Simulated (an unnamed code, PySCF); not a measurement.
Tl(CCH)3 in two programs

Tl(CCH)3 (singlet), relaxed with PySCF 2.14.0, RKS r2SCAN, Tl def2-SVP with ECP60, C def2-SVP, H def2-SVP; non-relativistic Hamiltonian with scalar-relativistic core potentials where named; density fitting; no spin-orbit coupling:

```xyz
10

Tl    0.7465    0.0000    0.0000
C    -0.3139    0.0000    1.8401
C    -0.9199    0.0000    2.9012
H    -1.4498    0.0000    3.8382
C    -0.3139    0.0000   -1.8401
C    -0.9199    0.0000   -2.9012
H    -1.4498    0.0000   -3.8382
C     2.8698    0.0000    0.0000
C     4.0918    0.0000    0.0000
H     5.1682    0.0000    0.0000
```

There the HOMO–LUMO gap is 4.42 eV. 

The same geometry by the unnamed code (PBE, PAW, a periodic box with 9 Å of vacuum):

```json
{"spin-orbit coupling": "without", "gap (eV)": "4.02", "largest force component (eV/Å)": "0.41"}
```

Problem. What does the run with spin-orbit coupling give?

Solution. gap (eV): 3.95, largest force component (eV/Å): 0.38. It took 33 s on 2 threads of Arm Neoverse V1 (shared host), peak memory 3 GiB.

The spin-orbit runs use fully relativistic datasets of their own, so changes of a few hundredths of an eV needn't come from the coupling.

No frequency check is given that shows the relaxed geometry to be a minimum.

The two programs differ in functional, so their gaps don't test each other.
